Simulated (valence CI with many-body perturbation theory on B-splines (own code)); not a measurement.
# Hyperfine factors and g values of Ac XLI

Calculated by valence CI with perturbative core correlation (CI+MBPT): three valence electrons over a frozen Dirac-Fock core [Kr] 4d10, a basis of 7 s, 7 p, 7 d, 7 f, 4 g, 2 h functions for each j, with the one-electron correlation potential Σ1, the two-electron term Σ2, the three-electron term Σ3, Breit, model QED; selected CI, second order for the rest, scaled by the run's own slope (own B-spline code, finite nucleus).

The last digits are not significant, and no measured levels were compared; by estimate large intervals hold to a few tenths of a per cent, small ones and those within an open d or f shell to about a per cent. Excitations out of the core, of the other parity, are not computed and may begin above about 229 eV (a cautious bound); beyond it only levels of the ground parity were kept, without lifetimes.

A/g_I is the dipole constant over the nuclear g factor μ/I (μ in nuclear magnetons, uniformly magnetised nucleus), B/Q the quadrupole constant per barn. Both hold the static response of the core; the bare values leave it out. Large factors of s and p1/2 electrons are usually good to 5 to 10 %; those of open d and f shells near neutrality can be off by tens of per cent, and small factors of p3/2, d and f electrons come from cancelling terms and can be off by a factor of two or in sign, in half-filled shells by more. B is blank for J = 1/2, where it vanishes, and for nearly pure S terms. Energies count from the lowest level.

Levels are named by their leading jj configuration (3d3/2^4 stands for four electrons in 3d with j = 3/2), which in mixed levels can hold well under half, so a name can repeat and another be missing. Letters in brackets count levels of one name in rising energy.

| Level | E (cm⁻¹) | g | A/g_I (MHz) | A/g_I bare | B/Q (MHz/b) | B/Q bare |
| --- | --- | --- | --- | --- | --- | --- |
| (4f5/2^3) J=9/2 | 0 | 0.796 | 10900 | 10600 | 1880 | 1740 |
| (4f5/2^3) J=3/2 | 53618 | 0.762 | 11200 | 10800 | -969 | -890 |
| (4f5/2^2 4f7/2) J=11/2 [a] | 82075 | 0.973 | 8060 | 8170 | 3810 | 3450 |
| (4f5/2^3) J=5/2 | 85940 | 0.782 | 10800 | 10500 | 1750 | 1620 |
| (4f5/2^2 4f7/2) J=9/2 [a] | 112490 | 1.000 | 8040 | 8240 | -3840 | -3530 |
| (4f5/2^2 4f7/2) J=13/2 | 125140 | 1.031 | 7540 | 7800 | 9730 | 8830 |
| (4f5/2^2 4f7/2) J=5/2 [a] | 130930 | 0.968 | 7810 | 7870 | -7500 | -6880 |
| (4f5/2^2 4f7/2) J=3/2 [a] | 132700 | 1.336 | 2950 | 3910 | -3570 | -3330 |
| (4f5/2^2 4f7/2) J=7/2 [a] | 134000 | 1.003 | 7870 | 8070 | -8290 | -7610 |
| (4f5/2^2 4f7/2) J=15/2 | 151960 | 1.058 | 7370 | 7720 | 16900 | 15300 |
| (4f5/2^2 4f7/2) J=7/2 [b] | 155590 | 1.058 | 6480 | 6750 | 4310 | 3890 |
| (4f5/2^2 4f7/2) J=1/2 | 174820 | 0.271 | 22500 | 21400 |  |  |
| (4f5/2^2 4f7/2) J=11/2 [b] | 175850 | 1.059 | 6940 | 7250 | 6150 | 5480 |
| (4f5/2^2 4f7/2) J=3/2 [b] | 175940 | 1.067 | 7280 | 7660 | 2530 | 2360 |
| (4f5/2^2 4f7/2) J=5/2 [b] | 176890 | 1.123 | 6360 | 6850 | 7130 | 6560 |
| (4f5/2^2 4f7/2) J=9/2 [b] | 186520 | 1.118 | 6000 | 6450 | 5980 | 5390 |
| (4f5/2 4f7/2^2) J=13/2 [a] | 192760 | 1.015 | 6960 | 7110 | 10400 | 9440 |
| (4f5/2 4f7/2^2) J=9/2 [a] | 217340 | 1.072 | 6780 | 7130 | -5010 | -4540 |
| (4f5/2 4f7/2^2) J=15/2 | 221990 | 1.067 | 6510 | 6810 | 15700 | 14300 |
| (4f5/2 4f7/2^2) J=7/2 [a] | 222950 | 1.060 | 6230 | 6470 | -7350 | -6720 |
| (4f5/2 4f7/2^2) J=11/2 [a] | 226550 | 1.070 | 6140 | 6410 | 2800 | 2480 |
| (4f5/2 4f7/2^2) J=3/2 [a] | 233860 | 1.246 | 2620 | 3200 | -1290 | -1140 |
| (4f5/2 4f7/2^2) J=5/2 [a] | 248630 | 1.177 | 4710 | 5240 | -8350 | -7650 |
| (4f5/2 4f7/2^2) J=9/2 [b] | 255120 | 1.053 | 6120 | 6330 | 6510 | 5940 |
| (4f5/2 4f7/2^2) J=7/2 [b] | 256850 | 1.328 | 3220 | 4180 | 13800 | 12600 |
| (4f5/2 4f7/2^2) J=11/2 [b] | 261220 | 1.109 | 6200 | 6630 | 2050 | 1830 |
| (4f5/2 4f7/2^2) J=1/2 | 263130 | 0.381 | 18400 | 17300 |  |  |
| (4f5/2 4f7/2^2) J=13/2 [b] | 270210 | 1.056 | 6870 | 7160 | 10100 | 9240 |
| (4f5/2 4f7/2^2) J=17/2 | 276700 | 1.053 | 6750 | 7020 | 27200 | 24800 |
| (4f5/2 4f7/2^2) J=3/2 [b] | 277780 | 1.007 | 7620 | 7800 | 7080 | 6420 |
| (4f5/2 4f7/2^2) J=5/2 [b] | 289920 | 0.997 | 8400 | 8620 | -430 | -344 |
| (4f7/2^3) J=15/2 | 310210 | 1.067 | 5790 | 6020 | 14800 | 13500 |
| (4f7/2^3) J=9/2 | 312150 | 1.122 | 5660 | 6080 | -1870 | -1690 |
| (4f5/2 4f7/2^2) J=7/2 [c] | 324510 | 1.037 | 5160 | 5210 | 20800 | 19000 |
| (4f5/2 4f7/2^2) J=7/2 [d] | 335460 | 1.084 | 7030 | 7450 | 4490 | 4100 |
| (4f5/2 4f7/2^2) J=9/2 [c] | 342630 | 1.074 | 6410 | 6730 | 2300 | 2170 |
| (4f7/2^3) J=3/2 | 349850 | 1.082 | 5580 | 5840 | -8590 | -7800 |
| (4f7/2^3) J=11/2 | 350460 | 1.104 | 5510 | 5850 | 2970 | 2730 |
| (4f7/2^3) J=5/2 | 368400 | 1.116 | 6440 | 6920 | 12900 | 11700 |
| (4f5/2 4f7/2^2) J=5/2 [c] | 450250 | 0.883 | 8930 | 8780 | 18700 | 17100 |

Take the isotope of mass number 227, with I = 3/2, μ = 1.1 μN and Q = 1.74 b. What is the hyperfine structure of (4f5/2^2 4f7/2) J=5/2 [a]?

From the table A = 5730 MHz, B = -13000 MHz. Shifts from the centre of gravity in MHz: F = 1: -39200, F = 2: -17300, F = 3: 5720, F = 4: 18200.

The calculation behind this needed 48 s of wall time on one thread of Intel Xeon at 2.3 GHz. The host was shared, so the time is rough.
